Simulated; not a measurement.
Here is a job for the program.
Input:
```yaml
crystal:
  periodic: [false, false, false]
  atoms:
    - {symbol: Si, position_ang: [0.86396504, -0.22610767, 0.58191413]}
    - {symbol: H, position_ang: [2.08188360, -0.47765862, -0.16155694]}
    - {symbol: Cl, position_ang: [-0.83396437, 0.21430388, -0.46972005]}
basis:
  gaussian:
    orbitals: cc-pVTZ
hamiltonian:
  xc: b3lyp
magnetization: {spin_polarized: true, initial_magnetization: 2}
```

Problem. What does this run give for the number of basis functions, <S^2>, total energy?

Solution. 
```
Property                          Value
-------------------------  ------------
number of basis functions            82
<S^2>                             2.003
total energy               -750.2953 Eh
```
